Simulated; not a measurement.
O2, charge +1, doublet, at a GFN2-xTB geometry (a state made from the parent by changing its charge; the spin is typed, not shown lowest); B3LYP/6-311G** in the program.

Starting point, a job that works:

Input for the program:
Input:
```yaml
crystal:
  periodic: [false, false, false]
  atoms:
    - {symbol: O, position_ang: [-0.00000000, -0.00000000, -0.54957278]}
    - {symbol: O, position_ang: [0.00000000, 0.00000000, 0.54957278]}
basis:
  gaussian:
    orbitals: 6-311G__.json
hamiltonian:
  xc: b3lyp
total_charge: 1
magnetization: {spin_polarized: true, initial_magnetization: 1}
```
The basis file holds 6-311G** in the JSON format of the Basis Set Exchange.

It converges to -149.90324 Eh.

Edit:
Input:
```diff
 hamiltonian:
-  xc: b3lyp
+  xc: b3lp
 total_charge: 1
```

Question: What happens when this is run?

Answer: The functional is misspelt as b3lp. The program stops before any SCF cycle: `Error: YAML parse error: error: line 10 column 7: hamiltonian.xc: unknown variant 'b3lp', expected one of 'lda', 'lda-pw', 'pw92', 'pbe', 'pbesol', 'rpbe', 'revpbe', 'blyp', 'pbe0', 'revpbe0', 'b3lyp', 'b3lyp5', 'hse06', 'wpbeh', 'hiss', 'lc_wpbe', 'cam_b3lyp'`.

Edit:
```diff
 magnetization: {spin_polarized: true, initial_magnetization: 1}
+accuracy: tight
```

Question: Predict the outcome of the edited job.

Answer: accuracy has a value that isn't offered. The program stops before any SCF cycle: `Error: YAML parse error: error: line 13 column 1: unknown variant 'tight', expected one of low, medium, high`.

Edit:
```diff
   xc: b3lyp
-total_charge: 1
+total_charge: 1.5
 magnetization: {spin_polarized: true, initial_magnetization: 1}
```

Question: What does the program do after this edit?

Answer: The charge isn't a whole number. The program stops before any SCF cycle: `Error: invalid value for 'total_charge': a molecule in open space takes a whole number`.

Edit:
```diff
 magnetization: {spin_polarized: true, initial_magnetization: 1}
+scf: {max_iter: 200}
```

Question: Predict the outcome of the edited job.

Answer: A plane-wave key was typed in a Gaussian-basis run. The program stops before any SCF cycle: `Error: invalid value for 'basis.gaussian': such a run doesn't read scf.max_iter; remove what it names`.
